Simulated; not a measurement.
Values are calculated unless marked as measured or tabulated.
Species: Sg+. Configuration: [Rn] 5f14 6d3 7s2. Level of theory: Dirac Kohn-Sham, exchange-only LDA, spin-unpolarised, spherical densities, finite nucleus; open shells are shared between the two j in proportion to 2j + 1; Fermi nuclear charge, rms radius 5.97 fm (a radial shooting solver on a logarithmic mesh with Libxc functionals).

Radial electron density D(r) = 4 pi r^2 rho(r):

r (bohr)   D(r) (e/bohr)
0.0005551          26.25
0.0007707          38.72
0.00107            55.77
0.001485           78.05
0.002062           105.2
0.002839           134.4
0.003941           162.0
0.005471           179.5
0.007595           180.0
0.01054            165.7
0.01452            154.9
0.02016            170.0
0.02798            203.7
0.03884            207.3
0.05392            177.5
0.07425            189.9
0.1031             211.1
0.1431             156.7
0.1986             154.1
0.2735             146.5
0.3797             74.25
0.5271             62.92
0.7318             48.38
1.016              25.95
1.399              12.28
1.942              4.873
2.696              2.080
3.742             0.6661
5.195            0.09335
7.154           0.004446

D(r) has 5 maxima, at r = 0.00652, 0.0339, 0.0967, 0.231, 0.527 bohr, and minima at 0.0146, 0.0594, 0.168, 0.468 bohr, inside which lie 2.18, 10.65, 30.36, 63.85 electrons.

Timing: the run behind this needed 0.3 s of wall time on one thread (processor not recorded).
